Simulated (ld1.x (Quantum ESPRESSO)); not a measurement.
## Logarithmic derivatives: molybdenum, PAW

ld1.x (Quantum ESPRESSO) 7.5 input, shortened:

```
&input
   title='Mo', zed=42., rel=2, dft='PBESOL', iswitch=3,
   config='[Kr] 4d5 5s1 5p0', rel_dist='average'
 /
 &inputp
   pseudotype=3, lpaw=.true., tm=.true., lloc=-2, rcloc=2.96,
   nlcc=.true., new_core_ps=.true., rcore=0.75,
   which_augfun='PSQ', rmatch_augfun_nc=.true.
 /
6
5S  1  0   1.00   0.00  3.00  3.65  0.0
5S  1  0   0.00   1.25  3.00  3.65  0.0
4P  2  1   6.00   0.00  1.70  2.10  0.0
5P  3  1   0.00   0.00  1.70  2.10  0.0
4D  3  2   5.00   0.00  1.20  1.60  0.0
4D  3  2   0.00   1.60  1.20  1.60  0.0
 &test
   configts(1)='4p6 4d5 5s1 5p0'
 /
```

Open shells are filled in proportion to 2j + 1 (rel_dist='average').

The phase is arctan(r·u′/u) with u = r·R(r), unwrapped; energies in Ry, scanned from -5 to 5 Ry. A pole is an energy at which the radial function vanishes at the test radius. The pseudo phase is shifted by a multiple of π to meet the all-electron one at the reference energy, and phase errors are pseudo minus all-electron; the curves can meet again beyond the range given. Levels narrower than the energy grid can be missing from the lists of poles.

Task: For each channel, where are the poles, and over which energies does the pseudopotential scatter like the atom?

Result:

| channel | radius (bohr) | reference energy (Ry) | poles, all-electron | poles, pseudo | unbroken range about the reference energy with phases within 0.05 rad | phase error 1 Ry above the reference energy (rad) |
| --- | --- | --- | --- | --- | --- | --- |
| s | 3.93 | -0.30 | 0.25, 3.77 | 0.25, 3.37, 4.66 | below 3.5 | -0.000 |
| p3/2 | 3.93 | -0.07 | 0.90, 4.61 | 0.90, 4.77 | below 2.3 | +0.001 |
| d3/2 | 3.93 | -0.29 | -0.20, 2.14 | -0.20, 2.14 | below 3.7 | +0.001 |
| d5/2 | 3.93 | -0.27 | -0.19, 2.15 | -0.19, 2.15 | below 3.7 | +0.001 |

The ghost test of this file was not conclusive.

Phases in the d5/2 channel:

```tsv
E (Ry)	all-electron	pseudo
-5.00	1.457	1.457
-4.74	1.454	1.454
-4.48	1.451	1.451
-4.22	1.447	1.447
-3.96	1.443	1.443
-3.70	1.439	1.439
-3.44	1.434	1.434
-3.18	1.429	1.429
-2.92	1.422	1.422
-2.66	1.415	1.415
-2.40	1.407	1.407
-2.14	1.397	1.397
-1.88	1.386	1.386
-1.62	1.371	1.371
-1.36	1.352	1.352
-1.10	1.325	1.325
-0.84	1.283	1.283
-0.58	1.187	1.187
-0.32	-0.139	-0.139
-0.06	-1.742	-1.742
0.20	-1.907	-1.907
0.46	-2.119	-2.119
0.72	-2.693	-2.692
0.98	-3.863	-3.862
1.24	-4.361	-4.361
1.50	-4.538	-4.538
1.76	-4.629	-4.629
2.02	-4.688	-4.688
2.28	-4.734	-4.734
2.54	-4.776	-4.775
2.80	-4.820	-4.819
3.06	-4.877	-4.875
3.32	-4.967	-4.962
3.58	-5.160	-5.141
3.84	-5.851	-5.739
4.10	-7.151	-7.061
4.36	-7.531	-7.500
4.62	-7.662	-7.644
4.88	-7.728	-7.716
```

Timing: the calculation behind this needed 1.6 s of wall time on one thread (processor not recorded).
